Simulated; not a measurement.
One start relaxed at several levels (unnamed code in def2-TZVP; correlated levels with the program's default frozen cores; r2SCANh unrestricted, CAM-B3LYP unrestricted, MP2 restricted, CCSD(T) restricted): bromine, multiplicity 1.

```xyz
2

Br     1.1614    -0.0066    -0.0019
Br    -1.1614     0.0066     0.0019
```
Charge 0, spin multiplicity 1.

MP2 started from a stationary point reached with r2SCANh/def2-TZVP; CCSD(T) started from a stationary point reached with r2SCANh/def2-TZVP. Bonds are judged by distance (1.2 times the sum of covalent radii, 1.32 for bridging hydrogen, 1.5 where pieces are held stiffly; atoms across a flat four-ring of two O, N, S or halogen bridges, and doubly bridged s-block atoms, are not joined).

| level | first stationary point | lowering from it (kcal/mol) | final structure | point group | Br–Br bonds (Å) | lowest mode (cm⁻¹) | rough cost (core-s, shared machine) |
|---|---|---|---|---|---|---|---|
| r2SCANh | minimum | 0.0 | same bonds | D∞h | 2.287 | 329 | 50 |
| CAM-B3LYP | minimum | 0.0 | same bonds | D∞h | 2.291 | 332 | 50 |
| MP2 | minimum | 0.0 | same bonds | D∞h | 2.274 | 339 | 50 (from a pre-relaxed start) |
| CCSD(T) | minimum | 0.0 | same bonds | D∞h | 2.300 | 318 | 800 (from a pre-relaxed start) |

No other multiplicity that converged ends lower.
r2SCANh, CAM-B3LYP: At the end point <S²> = 0.00.
